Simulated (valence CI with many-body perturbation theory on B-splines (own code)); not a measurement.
**Rn81+: calculated level list**

Calculated by configuration interaction combined with many-body perturbation theory (CI+MBPT): three valence electrons over a frozen Dirac-Fock core [He], radial functions for each j: 11 s, 11 p, 10 d, 8 f, 5 g, 2 h, with the one-electron correlation potential Σ1, the two-electron term Σ2, the three-electron term Σ3, Breit, model QED; selected CI, second order for the rest, scaled by the run's own slope (own B-spline code, finite nucleus).

The last digits are not significant, and no measured levels were compared; by estimate large intervals hold to a few tenths of a per cent, small ones and those within an open d or f shell to about a per cent.

Levels 91 to 135 of 210, with energies above the lowest level, (2s^2 2p1/2) J=1/2. "Leading %" is the weight of the configuration and term that name the level; weights of strongly mixed levels are sums over their largest components and can fall short. In the jj column 3d3/2^4 stands for four electrons in 3d with j = 3/2.

| No. | Configuration | Term | J | E (Ry) | Leading % | Leading jj | Second component |
| --- | --- | --- | --- | --- | --- | --- | --- |
| 91 | 2p²3p | ²P° | 1/2 | 1459.4 | 86 | 2p1/2 2p3/2 3p3/2 (98 %) | 8 % 2p²3p ⁴D° |
| 92 | 2p²3d | ²G | 7/2 | 1459.7 | 57 | 2p1/2 2p3/2 3d3/2 (100 %) | 25 % 2p²3d ²F |
| 93 | 2p²3d | ²D | 5/2 | 1461.1 | 38 | 2p1/2 2p3/2 3d3/2 (100 %) | 31 % 2p²3d ²F |
| 94 | 2p²3d | ²D | 3/2 | 1461.5 | 47 | 2p1/2 2p3/2 3d3/2 (100 %) | 18 % 2p²3d ²P |
| 95 | 2p²3d | ²P | 1/2 | 1462.5 | 40 | 2p1/2 2p3/2 3d3/2 (100 %) | 31 % 2p²3d ⁴P |
| 96 | 2p²3d | ⁴D | 7/2 | 1474.2 | 47 | 2p1/2 2p3/2 3d5/2 (100 %) | 39 % 2p²3d ⁴F |
| 97 | 2p²3d | ²G | 9/2 | 1475.5 | 66 | 2p1/2 2p3/2 3d5/2 (100 %) | 34 % 2p²3d ⁴F |
| 98 | 2p²3d | ²P | 3/2 | 1475.8 | 42 | 2p1/2 2p3/2 3d5/2 (100 %) | 24 % 2p²3d ⁴P |
| 99 | 2p²3d | ²F | 5/2 | 1475.9 | 44 | 2p1/2 2p3/2 3d5/2 (100 %) | 18 % 2p²3d ⁴D |
| 100 | 2p²3d | ²D | 5/2 | 1477.3 | 54 | 2p1/2 2p3/2 3d5/2 (100 %) | 32 % 2p²3d ⁴P |
| 101 | 2p²3d | ²F | 7/2 | 1477.8 | 71 | 2p1/2 2p3/2 3d5/2 (100 %) | 13 % 2p²3d ⁴F |
| 102 | 2p²3d | ²D | 3/2 | 1478.7 | 58 | 2p1/2 2p3/2 3d5/2 (100 %) | 29 % 2p²3d ²P |
| 103 | 2p²3d | ²P | 1/2 | 1479.2 | 55 | 2p1/2 2p3/2 3d5/2 (100 %) | 38 % 2p²3d ²S |
| 104 | 2s²4s | ²S | 1/2 | 1505.5 | 98 | 2s^2 4s (98 %) |  |
| 105 | 2s²4p | ²P° | 1/2 | 1508.8 | 98 | 2s^2 4p1/2 (98 %) |  |
| 106 | 2s2p4s | ⁴P° | 1/2 | 1522.6 | 78 | 2s 2p1/2 4s (100 %) | 22 % 2s2p4s ²P° |
| 107 | 2s2p4s | ⁴P° | 3/2 | 1525.2 | 57 | 2s 2p1/2 4s (100 %) | 42 % 2s2p4s ²P° |
| 108 | 2s2p4p | ⁴D | 1/2 | 1525.5 | 66 | 2s 2p1/2 4p1/2 (100 %) | 21 % 2s2p4p ²P |
| 109 | 2s2p4s | ²P° | 1/2 | 1526.0 | 88 | 2s 2p1/2 4s (100 %) | 12 % 2s2p4s ⁴P° |
| 110 | 2s2p4p | ⁴D | 3/2 | 1528.2 | 38 | 2s 2p1/2 4p1/2 (100 %) | 35 % 2s2p4p ²D |
| 111 | 2s2p4p | ⁴P | 1/2 | 1529.3 | 41 | 2s 2p1/2 4p1/2 (100 %) | 30 % 2s2p4p ²S |
| 112 | 2s²4p | ²P° | 3/2 | 1535.5 | 98 | 2s^2 4p3/2 (98 %) |  |
| 113 | 2s²4d | ²D | 3/2 | 1537.4 | 98 | 2s^2 4d3/2 (98 %) |  |
| 114 | 2s²4d | ²D | 5/2 | 1544.4 | 98 | 2s^2 4d5/2 (98 %) |  |
| 115 | 2s²4f | ²F° | 5/2 | 1545.4 | 98 | 2s^2 4f5/2 (98 %) |  |
| 116 | 2s²4f | ²F° | 7/2 | 1548.7 | 98 | 2s^2 4f7/2 (98 %) |  |
| 117 | 2p²4s | ⁴P | 1/2 | 1552.1 | 40 | 2p1/2^2 4s (87 %) | 28 % 2p²4s ²S |
| 118 | 2s2p4p | ⁴P | 3/2 | 1552.5 | 30 | 2s 2p1/2 4p3/2 (100 %) | 27 % 2s2p4p ⁴D |
| 119 | 2s2p4d | ⁴F° | 3/2 | 1554.2 | 58 | 2s 2p1/2 4d3/2 (100 %) | 15 % 2s2p4d ²D° |
| 120 | 2p²4p | ²P° | 1/2 | 1555.0 | 43 | 2p1/2^2 4p1/2 (90 %) | 34 % 2p²4p ⁴D° |
| 121 | 2s2p4p | ²D | 5/2 | 1555.3 | 42 | 2s 2p1/2 4p3/2 (100 %) | 40 % 2s2p4p ⁴D |
| 122 | 2s2p4p | ²D | 3/2 | 1555.4 | 39 | 2s 2p1/2 4p3/2 (100 %) | 26 % 2s2p4p ²P |
| 123 | 2s2p4p | ²P | 1/2 | 1555.8 | 40 | 2s 2p1/2 4p3/2 (88 %) | 18 % 2s2p4p ²S |
| 124 | 2s2p4d | ⁴F° | 5/2 | 1556.8 | 38 | 2s 2p1/2 4d3/2 (100 %) | 37 % 2s2p4d ²F° |
| 125 | 2s2p4d | ²D° | 3/2 | 1557.3 | 27 | 2s 2p1/2 4d3/2 (100 %) | 22 % 2s2p4d ²P° |
| 126 | 2s2p4d | ⁴D° | 1/2 | 1557.7 | 47 | 2s 2p1/2 4d3/2 (91 %) | 39 % 2s2p4d ²P° |
| 127 | 2s2p4d | ⁴D° | 5/2 | 1561.3 | 28 | 2s 2p1/2 4d5/2 (100 %) | 25 % 2s2p4d ⁴P° |
| 128 | 2s2p4f | ⁴G | 5/2 | 1562.2 | 44 | 2s 2p1/2 4f5/2 (100 %) | 19 % 2s2p4f ⁴F |
| 129 | 2s2p4d | ²F° | 7/2 | 1564.0 | 42 | 2s 2p1/2 4d5/2 (100 %) | 35 % 2s2p4d ⁴F° |
| 130 | 2s2p4d | ²F° | 5/2 | 1564.3 | 37 | 2s 2p1/2 4d5/2 (100 %) | 28 % 2s2p4d ²D° |
| 131 | 2s2p4d | ²P° | 3/2 | 1564.4 | 39 | 2s 2p1/2 4d5/2 (100 %) | 30 % 2s2p4d ²D° |
| 132 | 2s2p4f | ²G | 7/2 | 1564.9 | 38 | 2s 2p1/2 4f5/2 (99 %) | 36 % 2s2p4f ⁴G |
| 133 | 2s2p4f | ⁴G | 5/2 | 1565.0 | 30 | 2s 2p1/2 4f5/2 (100 %) | 30 % 2s2p4f ²F |
| 134 | 2s2p4f | ⁴F | 3/2 | 1565.1 | 46 | 2s 2p1/2 4f5/2 (100 %) | 42 % 2s2p4f ²D |
| 135 | 2s2p4f | ²G | 7/2 | 1565.4 | 27 | 2s 2p1/2 4f7/2 (99 %) | 26 % 2s2p4f ⁴D |

Time and hardware: the calculation behind this took 95 s (wall time) on one thread of Arm Neoverse V1. The host was shared with other jobs.
